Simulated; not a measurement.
Reactions of CH6SiZn, SMILES `[SiH3][CH2][ZnH]`.

Computed with an electronic-structure code on PBE0-D4/def2-TZVP structures; ΔE is electronic, products minus reactants. CBS: MP2 limit from def2 TZ/QZ plus the TZ coupled-cluster correction, frozen cores. This one scheme is used for every species, atoms too. For atomizations the MP2-based limit and the directly extrapolated one differ by several kJ/mol either way, and by 10 to 25 for some Ge, Se and Sn compounds, so smaller differences from it don't rank the levels. Open shells (•) are unrestricted, without spin–orbit coupling. Spin–orbit coupling would lower the free atoms: a little for C, Si. For Br, Ge outer-core shells are correlated without core-valence functions, so the limit isn't a true one: a few kJ/mol of doubt a bond, and 10 to 20 or more in all where bonds break to atoms. Scalar relativity is left out up to krypton. One conformer a species, not always the lowest.

| reaction | MP2/CBS(def2) (kcal/mol) | CCSD(T)/CBS(def2) (kcal/mol) |
| --- | --- | --- |
| `[SiH3][CH2][ZnH]` + `N[Si](N)(N)Cl` → `N[Si](N)([SiH3])Cl` + `N[CH2][ZnH]` | 47.6 | 44.7 |
| `[SiH3][CH2][ZnH]` → C• + 6 H• + Si• + Zn (atom) | 620.2 | 620.0 |
| `[SiH3][CH2][ZnH]` + `F[CH]([SiH3])[AlH][SiH3]` → `F[CH]([SiH3])[ZnH]` + `[SiH3][CH2][AlH][SiH3]` | 0.9 | 0.7 |
| `[SiH3][CH2][ZnH]` + silanol → `[SiH3]CO[SiH3]` + `[ZnH2]` | 30.7 | 27.7 |
| `[SiH3][CH2][ZnH]` + `N=C(F)F` → `FC(F)=N[SiH3]` + `[CH3][ZnH]` | -10.2 | -9.2 |
| `[SiH3][CH2][ZnH]` + `C=C(N)Br` → `C=C(Br)N[SiH3]` + `[CH3][ZnH]` | -10.4 | -9.7 |
| `[SiH3][CH2][ZnH]` + `O[SiH2]C(O)(F)F` → `O[SiH2][CH2][ZnH]` + `OC(F)(F)[SiH3]` | -2.5 | -2.7 |
| `[SiH3][CH2][ZnH]` + `[OH][Ge]([F])([F])[F]` → `[F][Ge]([F])([F])[O][SiH3]` + `[CH3][ZnH]` | -21.2 | -21.1 |
| `[SiH3][CH2][ZnH]` + `CC(F)[SiH2][SiH3]` → `[F][Zn][CH2][SiH3]` + `CC[SiH2][SiH3]` | -46.8 | -43.9 |
| `[SiH3][CH2][ZnH]` + `CCC(N)=O` → `CC[C](=O)[ZnH]` + `NC[SiH3]` | 38.3 | 35.5 |

Largest T1 diagnostic: 0.017, for Zn (atom).

Wall times of runs on species here (3 to 14 atoms): PBE0-D4/def2-TZVP relaxation (26 runs), 3.4 s to 4.6 min each on 2 to 4 threads, plus one NVIDIA H100 GPU for one of the runs; PBE0-D4/def2-TZVP vibrational analysis (18 runs), 9 s to 3.4 min each on 2 to 4 threads. They ran on various AMD EPYC, Arm Neoverse and Intel Xeon processors (where recorded). Some hosts and some GPUs were shared, and the program was a development build.
